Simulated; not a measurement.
Stretching the N5–H6 bond in H6InN (SMILES N.[InH3]) (multiplicity 1 held, fragments rigid). Energies count from the point at 1.014 Å.
Geometry at that point (charge 0, multiplicity 1):
```xyz
8

In    -0.320    -0.050     0.236
H      0.540    -0.803     1.550
H     -0.724     1.640     0.353
H     -1.211    -1.054    -0.872
N      1.619     0.251    -1.196
H      1.356     0.696    -2.069
H      2.048    -0.642    -1.414
H      2.315     0.833    -0.743
```

Restricted levels (R-, RO-) in cc, def2 and unpolarised 6-31G sets keep to the state of the molecule at rest. Active spaces are followed from a long bond inwards. Levels need not reach the same state.

Frozen-core correlation. Filled d and f shells under p-block atoms count as core.

The values were computed with an electronic-structure code (Gaussian basis) for Hartree–Fock, density functionals and correlated methods.  In def2 rows elements past Kr take small-core potentials, without spin–orbit coupling.

R-PBE/def2-TZVPP gives 601.5 kJ/mol for the energy at R = 3.245 Å.

Question: How do the other levels lie against it? Give each less PBE: R-r2SCAN/def2-TZVPP, R-B3LYP/def2-TZVPP, R-wB97X-V/def2-TZVPP, R-MP2/def2-TZVPP, R-CCSD(T)/def2-TZVPP, SC-NEVPT2 on CASSCF(2,2)/def2-TZVPP, FIC-MRCISD+Q on CASSCF(2,2)/def2-TZVPP.

Answer: R-r2SCAN/def2-TZVPP 44.7; R-B3LYP/def2-TZVPP 60.0; R-wB97X-V/def2-TZVPP 171.9; R-MP2/def2-TZVPP 14.1; R-CCSD(T)/def2-TZVPP -123.1; SC-NEVPT2 on CASSCF(2,2)/def2-TZVPP -91.2; FIC-MRCISD+Q on CASSCF(2,2)/def2-TZVPP -96.6 kJ/mol. 4 of 7 lie above PBE; the widest gap is to R-wB97X-V/def2-TZVPP. This far out restricted coupled cluster breaks down (its curve can end too high or turn over; here R-CCSD(T) falls below both multireference levels), so its value shows a failure of the method and is not the bond's true energy.

Doubts at one or more of the structures used: a restricted determinant that unrestricted orbitals would lower (R-PBE/def2-TZVPP, R-r2SCAN/def2-TZVPP, R-B3LYP/def2-TZVPP, R-wB97X-V/def2-TZVPP, R-MP2/def2-TZVPP, R-CCSD(T)/def2-TZVPP); other coupled-cluster roots lie near (R-CCSD(T)/def2-TZVPP).

The program is a code for electronic structure.
